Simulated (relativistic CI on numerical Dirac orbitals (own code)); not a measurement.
# Level scheme of Sg LVIII

Method of calculation: Dirac-Coulomb-Breit CI, KLI orbitals optimised for each configuration, model QED, unscaled Slater integrals (own radial code, finite nucleus).

CI space (outside the closed core [Ar] 3d10): 4s²4p⁶4d¹⁰4f³, 4s²4p⁶4d⁹4f⁴, 4s²4p⁵4d¹⁰4f⁴, 4s²4p⁶4d¹⁰4f²5s, 4s²4p⁶4d¹⁰4f²5p, 4s²4p⁶4d¹⁰4f5s², 4s4p⁶4d¹⁰4f⁴, 4s²4p⁶4d⁹4f³5s, 4s²4p⁶4d¹⁰4f5s5p, 4s²4p⁶4d¹⁰4f²5d, 4s²4p⁶4d⁹4f²5s², 4s²4p⁶4d¹⁰4f²6s, 4s4p⁶4d¹⁰4f²5s². Levels of other configurations are missing.

The lowest level is 4s²4p⁶4d¹⁰4f³ ⁴I°9/2, with 57 % of that term; Hund's rules for 4s²4p⁶4d¹⁰4f³ give ⁴I° with J = 9/2, in agreement.

| No. | Configuration | Term | J | E (eV) | % | jj configuration (%) |
| --- | --- | --- | --- | --- | --- | --- |
| 1 | 4s²4p⁶4d¹⁰4f³ | ⁴I° | 9/2 | 0.000 | 57 | 4f5/2^3 (98) |
| 2 | 4s²4p⁶4d¹⁰4f³ | ²D° | 3/2 | 9.789 | 45 | 4f5/2^3 (98) |
| 3 | 4s²4p⁶4d¹⁰4f³ | ⁴G° | 5/2 | 16.152 | 39 | 4f5/2^3 (98) |
| 4 | 4s²4p⁶4d¹⁰4f³ | ⁴I° | 11/2 | 30.537 | 85 | 4f5/2^2 4f7/2 (99) |
| 5 | 4s²4p⁶4d¹⁰4f³ | ²G° | 9/2 | 35.439 | 35 | 4f5/2^2 4f7/2 (98) |
| 6 | 4s²4p⁶4d¹⁰4f³ | ²K° | 13/2 | 38.932 | 58 | 4f5/2^2 4f7/2 (96) |
| 7 | 4s²4p⁶4d¹⁰4f³ | ⁴F° | 5/2 | 39.307 | 63 | 4f5/2^2 4f7/2 (99) |
| 8 | 4s²4p⁶4d¹⁰4f³ | ²G° | 7/2 | 39.690 | 54 | 4f5/2^2 4f7/2 (99) |
| 9 | 4s²4p⁶4d¹⁰4f³ | ⁴S° | 3/2 | 39.705 | 35 | 4f5/2^2 4f7/2 (99) |
| 10 | 4s²4p⁶4d¹⁰4f³ | ²L° | 15/2 | 43.320 | 50 | 4f5/2^2 4f7/2 (97) |
| 11 | 4s²4p⁶4d¹⁰4f³ | ⁴G° | 7/2 | 44.337 | 57 | 4f5/2^2 4f7/2 (98) |
| 12 | 4s²4p⁶4d¹⁰4f³ | ⁴D° | 5/2 | 47.052 | 38 | 4f5/2^2 4f7/2 (98) |
| 13 | 4s²4p⁶4d¹⁰4f³ | ⁴D° | 1/2 | 47.080 | 65 | 4f5/2^2 4f7/2 (99) |
| 14 | 4s²4p⁶4d¹⁰4f³ | ⁴D° | 3/2 | 47.199 | 42 | 4f5/2^2 4f7/2 (98) |
| 15 | 4s²4p⁶4d¹⁰4f³ | ²I° | 11/2 | 47.309 | 44 | 4f5/2^2 4f7/2 (99) |
| 16 | 4s²4p⁶4d¹⁰4f³ | ²H° | 9/2 | 51.118 | 39 | 4f5/2^2 4f7/2 (93) |
| 17 | 4s²4p⁶4d¹⁰4f³ | ⁴I° | 13/2 | 64.847 | 71 | 4f5/2 4f7/2^2 (97) |
| 18 | 4s²4p⁶4d¹⁰4f³ | ⁴D° | 7/2 | 65.955 | 40 | 4f5/2^2 4f7/2 (84) |
| 19 | 4s²4p⁶4d¹⁰4f³ | ²H° | 9/2 | 69.967 | 41 | 4f5/2 4f7/2^2 (99) |
| 20 | 4s²4p⁶4d¹⁰4f³ | ⁴I° | 15/2 | 71.143 | 48 | 4f5/2 4f7/2^2 (93) |
| 21 | 4s²4p⁶4d¹⁰4f³ | ²H° | 11/2 | 71.386 | 66 | 4f5/2 4f7/2^2 (97) |
| 22 | 4s²4p⁶4d¹⁰4f³ | ⁴F° | 7/2 | 71.803 | 48 | 4f5/2 4f7/2^2 (97) |
| 23 | 4s²4p⁶4d¹⁰4f³ | ⁴S° | 3/2 | 73.200 | 41 | 4f5/2 4f7/2^2 (99) |
| 24 | 4s²4p⁶4d¹⁰4f³ | ²D° | 5/2 | 76.093 | 67 | 4f5/2 4f7/2^2 (99) |
| 25 | 4s²4p⁶4d¹⁰4f³ | ⁴G° | 9/2 | 76.329 | 50 | 4f5/2 4f7/2^2 (97) |
| 26 | 4s²4p⁶4d¹⁰4f³ | ²I° | 11/2 | 78.620 | 38 | 4f5/2 4f7/2^2 (98) |
| 27 | 4s²4p⁶4d¹⁰4f³ | ²P° | 1/2 | 78.657 | 65 | 4f5/2 4f7/2^2 (99) |
| 28 | 4s²4p⁶4d¹⁰4f³ | ²I° | 13/2 | 79.216 | 85 | 4f5/2 4f7/2^2 (99) |
| 29 | 4s²4p⁶4d¹⁰4f³ | ²L° | 17/2 | 80.271 | 100 | 4f5/2 4f7/2^2 (100) |
| 30 | 4s²4p⁶4d¹⁰4f³ | ²D° | 3/2 | 81.522 | 45 | 4f5/2 4f7/2^2 (99) |
| 31 | 4s²4p⁶4d¹⁰4f³ | ²F° | 5/2 | 83.232 | 48 | 4f5/2 4f7/2^2 (99) |
| 32 | 4s²4p⁶4d¹⁰4f³ | ⁴D° | 7/2 | 85.743 | 37 | 4f5/2 4f7/2^2 (87) |
| 33 | 4s²4p⁶4d¹⁰4f³ | ²G° | 9/2 | 88.933 | 72 | 4f5/2 4f7/2^2 (94) |
| 34 | 4s²4p⁶4d¹⁰4f³ | ²F° | 7/2 | 92.396 | 47 | 4f5/2 4f7/2^2 (94) |
| 35 | 4s²4p⁶4d¹⁰4f³ | ²K° | 15/2 | 101.487 | 48 | 4f7/2^3 (96) |
| 36 | 4s²4p⁶4d¹⁰4f³ | ²F° | 5/2 | 103.483 | 58 | 4f5/2 4f7/2^2 (82) |
| 37 | 4s²4p⁶4d¹⁰4f³ | ²G° | 9/2 | 106.022 | 50 | 4f7/2^3 (97) |
| 38 | 4s²4p⁶4d¹⁰4f³ | ²H° | 11/2 | 109.462 | 51 | 4f7/2^3 (97) |
| 39 | 4s²4p⁶4d¹⁰4f³ | ²D° | 3/2 | 110.041 | 43 | 4f7/2^3 (99) |
| 40 | 4s²4p⁶4d¹⁰4f³ | ²F° | 5/2 | 121.612 | 54 | 4f7/2^3 (82) |
| 41 | 4s²4p⁶4d¹⁰4f³ | ²F° | 7/2 | 126.319 | 62 | 4f7/2^3 (94) |
| 42 | 4d⁹4f⁴(3H) | ⁴H | 9/2 | 370.486 | 21 | 4d5/2^5 4f5/2^4 (96) |
| 43 | 4d⁹4f⁴(3H) | ⁴H | 7/2 | 373.175 | 21 | 4d5/2^5 4f5/2^4 (92) |
| 44 | 4d⁹4f⁴(3H) | ⁴I | 11/2 | 375.885 | 20 | 4d5/2^5 4f5/2^4 (95) |
| 45 | 4d⁹4f⁴(3H) | ⁴G | 5/2 | 376.695 | 23 | 4d5/2^5 4f5/2^4 (93) |

Energies count from the lowest computed level; ° marks odd parity. Percentages are summed over parent terms; the parents shown are those of the largest component, closed shells are left out there. Filled j subshells are mostly left out of the jj labels.

The mean weight of the leading LS term, summed over parents, in these 45 levels is 50 %, and that of the leading jj configuration (from the same eigenvectors) 96 %, so jj coupling describes them better and the LS labels are nominal.

At this charge energies of transitions that change n are usually good to better than 1 %, and those within a shell (Δn = 0) to a few per cent.

LS names give the leading component of a level, which can be under half, so a name can repeat, a term be missing and a line seem to break the LS rules.

The calculation behind this took 2.3 s on one thread (processor not recorded).
